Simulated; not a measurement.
Valence configurations of Bh2+ (all share [Rn]). All-electron calculation, scalar-relativistic Kohn-Sham, BLYP, spin-polarised, spherical densities, finite nucleus; open shells are filled with parallel spins first (spin-orbit coupling, left out, can overturn this in heavy ions); Fermi nuclear charge, rms radius 5.97 fm (estimated from 0.836 A^(1/3) + 0.57 fm). Program: a radial shooting solver on a logarithmic mesh with Libxc functionals. Energies are relative to 5f14 6d4 7s1; eigenvalues in eV for spin up.

valence,E (eV),moment (Bohr magnetons),e(5f),e(6d),e(7p),e(7s)
5f14 6d4 7s1,0.000,5,-54.707,-22.420,-,-23.604
5f14 6d3.5 7s1.5,0.457,4,-55.761,-22.945,-,-23.867
5f14 6d3 7s2,0.831,3,-56.825,-23.457,-,-24.114
5f14 6d5,1.348,5,-52.739,-21.221,-,-
5f14 6d4 7s0.5 7p0.5,4.816,5,-55.680,-23.185,-14.518,-24.199
5f14 6d4 7p1,9.679,5,-56.635,-23.928,-14.989,-
5f13.5 6d4 7s1.5,17.178,5,-58.958,-23.753,-,-24.243
5f13 6d5 7s1,33.829,7,-61.043,-23.956,-,-24.300
5f13 6d5 7p1,43.913,7,-62.973,-25.503,-15.295,-
5f13 6d4 7s1 7p1,44.140,7,-65.123,-26.798,-15.806,-26.369

NIST lists [Rn] 5f14 6d4 7s1 as the ground configuration; this level of theory agrees among the configurations tried. The energies are those of spherical high-spin densities, not of single terms.

Time and hardware: 10 timed runs behind this took 0.36 to 0.38 s of wall time each (median 0.37 s), on one thread (processor not recorded).
